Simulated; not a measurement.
Pd+, configuration [Kr] 4d9. Method: Dirac Kohn-Sham, B86b exchange with PBE correlation, spin-unpolarised, spherical densities, point nucleus; open shells are shared between the two j in proportion to 2j + 1; computed with a radial shooting solver on a logarithmic mesh with Libxc functionals.

Normalised radial functions P(r) = r R(r) (large component), r in bohr:

r	3d3/2	4d3/2	4d5/2
0.001246	0.0000	0.0000	0.0000
0.001623	0.0000	0.0000	0.0000
0.00213	0.0000	0.0000	0.0000
0.002796	0.0001	0.0000	0.0000
0.003641	0.0002	0.0001	0.0000
0.004779	0.0004	0.0001	0.0001
0.006273	0.0008	0.0002	0.0002
0.008168	0.0016	0.0005	0.0004
0.01072	0.0032	0.0010	0.0009
0.01407	0.0067	0.0022	0.0019
0.01832	0.0135	0.0043	0.0039
0.02405	0.0274	0.0088	0.0080
0.03157	0.0543	0.0174	0.0161
0.04111	0.1029	0.0329	0.0308
0.05396	0.1917	0.0611	0.0579
0.07083	0.3404	0.1079	0.1033
0.09223	0.5607	0.1763	0.1701
0.1211	0.8696	0.2690	0.2615
0.1589	1.2279	0.3677	0.3600
0.2069	1.5391	0.4320	0.4262
0.2716	1.6975	0.4090	0.4078
0.3536	1.5956	0.2507	0.2561
0.4642	1.2343	-0.0559	-0.0436
0.6093	0.7544	-0.4337	-0.4175
0.7933	0.3568	-0.7421	-0.7271
1.041	0.1168	-0.8803	-0.8715
1.367	0.0248	-0.8152	-0.8145
1.78	0.0033	-0.6317	-0.6373
2.336	0.0002	-0.4114	-0.4201
3.066	0.0000	-0.2232	-0.2314
3.993	0.0000	-0.0993	-0.1048
5.241	0.0000	-0.0320	-0.0346

3d3/2: eigenvalue -339.99 eV, 0 radial nodes, <r> = 0.356 bohr, 90 % of the charge inside 0.564 bohr. 4d3/2: eigenvalue -14.926 eV, 1 radial node at r = 0.445 bohr, <r> = 1.45 bohr, 90 % of the charge inside 2.34 bohr. 4d5/2: eigenvalue -14.447 eV, 1 radial node at r = 0.449 bohr, <r> = 1.47 bohr, 90 % of the charge inside 2.38 bohr.

Time and hardware: the run behind this took 0.16 s of wall time on one thread of Arm Neoverse N1. The host was shared, so the time is rough.
